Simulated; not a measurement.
`N#[C][GeH]([F])[Cl]` + silanol → `[F][GeH]([Cl])[O][SiH3]` + `C#N` at 600 K and 1 bar (ligand exchange at a Ge–C bond).

Gas-phase electronic energies from the program, PBE0-D4/def2-TZVP geometries. CCSD(T)/CBS is the MP2 limit (def2-TZVPP, def2-QZVPP) plus CCSD(T) − MP2 in def2-TZVPP, frozen cores. This one scheme is used for every species. For Ge outer-core shells are correlated without core-valence functions, which leaves a few kJ/mol of doubt a bond. Scalar relativity is left out up to krypton. One conformer a species, not always the lowest.

| species | CCSD(T)/CBS energy (Eh) | H − E (kJ/mol) | S (J/(mol·K)) |
| --- | --- | --- | --- |
| `N#[C][GeH]([F])[Cl]` | -2729.09452 | 102.9 | 413.2 |
| `O[SiH3]` | -366.69042 | 135.7 | 307.9 |
| `[F][GeH]([Cl])[O][SiH3]` | -3002.48481 | 174.8 | 492.5 |
| `C#N` | -93.32098 | 64.3 | 228.4 |

H − E and S are ideal-gas, rigid-rotor, harmonic terms from PBE0-D4/def2-TZVP, for one conformer and one mirror image of each species. 1 Eh = 2625.50 kJ/mol, R = 8.31446 J/(mol·K).

**Question.** By hand: ΔE, ΔH, ΔS and ΔG.

**Answer.** ΔE = (-3002.48481) + (-93.32098) − (-2729.09452) − (-366.69042) = -0.02085 Eh = -54.7 kJ/mol. Δ(H − E) = 174.8 + 64.3 − 102.9 − 135.7 = 0.5, so ΔH = -54.2 kJ/mol. ΔS = 492.5 + 228.4 − 413.2 − 307.9 = -0.2 J/(mol·K). ΔG = -54.2 − 600 × (-0.2)/1000 = -54.1 kJ/mol.

**Question.** By hand: the equilibrium constant, and the temperature at which ΔG would vanish if ΔH and ΔS stayed fixed.

**Answer.** log₁₀ K = −ΔG/(RT ln 10) = 4.7. ΔG = 0 at ΔH/ΔS = 271000 K, far beyond where these terms or the molecules hold.

The number of gas molecules stays the same, so ΔS is small and ΔH decides. A doubt of 5 kJ/mol in ΔE shifts log₁₀ K by 0.4 here. Other conformers and mirror images would add mixing entropy, several J/(mol·K) or more a flexible species. Modes under 60 cm⁻¹, often nearly free rotors, make the harmonic entropy too high. These are equilibria of isolated gas molecules and say nothing of rates. Largest T1 diagnostic: 0.014 (customary marks: 0.02 for closed shells, 0.045 for open ones).

Wall times of runs on species here (3 to 9 atoms): PBE0-D4/def2-TZVPP single point (4 runs), 0.3 to 3.9 s each on 2 to 4 threads; CCSD(T)/def2-QZVPP single point, 3.6 s on 2 threads; MP2/def2-QZVPP single point (3 runs), 4.3 to 23 s each on 2 to 4 threads; PBE0-D4/def2-TZVP relaxation (4 runs), 1.3 to 32 s each on 2 to 4 threads; CCSD(T)/def2-TZVPP single point (4 runs), 0.6 s to 3.9 min each on 2 to 4 threads; PBE0-D4/def2-TZVP vibrational analysis (4 runs), 3.6 s to 2.5 min each on 2 to 4 threads. The processor was Arm Neoverse V1 (where recorded). Some hosts were shared with other jobs. The program was a development build.
